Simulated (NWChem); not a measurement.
System: C5H4O; SMILES C#C[C@@H]1C=CO1

```xyz
10

C      0.0226    -2.4951    -0.3256
C      0.0144    -1.3513     0.0699
C     -0.0250     0.0074     0.5787
C     -1.0550     0.9726     0.0266
C     -0.0096     1.6724    -0.4328
O      1.0102     0.8690     0.0036
H      0.0353    -3.5074    -0.6864
H      0.0786     0.0190     1.6771
H     -2.1388     1.0295     0.0258
H      0.2000     2.5965    -0.9761
```
Atoms are numbered in this order, from 1.

All runs: NWChem. All runs use the structure optimised with PBE0/def2-SVP. Level: PBE0/def2-SVP with SMD (1 M gas to 1 M solution), gas-phase geometry.

For solvent toluene:

| Quantity | Value |
|---|---|
| solvation free energy (kcal/mol) | -4.7 |
| cavity-dispersion-structure term (kcal/mol) | -1.3 |
| dipole in solution (D) | 1.40 |

Q: How do the values read with solvent water instead?

A: 
| Item | Result |
|---|---|
| solvation free energy (kcal/mol) | -2.8 |
| cavity-dispersion-structure term (kcal/mol) | 4.6 |
| dipole in solution (D) | 1.71 |
